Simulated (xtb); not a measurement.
Input for xtb:
```
$ xtb mol.xyz --gfn 2 --vipea --json

# file mol.xyz
4

S     -0.89880885     0.02604772     0.48959929
S      0.89707958     0.07839641    -0.48718121
H     -1.52188329    -0.85435140    -0.30564322
H      1.54955162    -0.81675470     0.26695388
```

Problem. What does this run give for the vertical electron affinity (with the method's empirical shift), vertical ionisation energy (with the method's empirical shift)?

Solution. 
```json
{
 "vertical electron affinity (with the method's empirical shift)": "-0.69 eV",
 "vertical ionisation energy (with the method's empirical shift)": "9.32 eV"
}
```
